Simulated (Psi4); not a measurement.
HOSi, charge +1, singlet, geometry from GFN2-xTB (a state made from the parent by changing its charge).

Input for Psi4:
```
memory 2 GB

molecule {
1 1
  O    -0.00000000   -0.00000000   -1.02917939
  Si    0.00000000    0.00000000    0.45228432
  H     0.00000000    0.00000000    1.90145462
}

set basis def2-svp

energy('mp4')
print_variables()
```

What does this run give for the number of basis functions, nuclear repulsion energy, total energy, MP2 correlation energy?


```
Property                         Result
-------------------------  ------------
number of basis functions            37
nuclear repulsion energy     46.5630 Eh
total energy               -364.1603 Eh
MP2 correlation energy       -0.2912 Eh
```
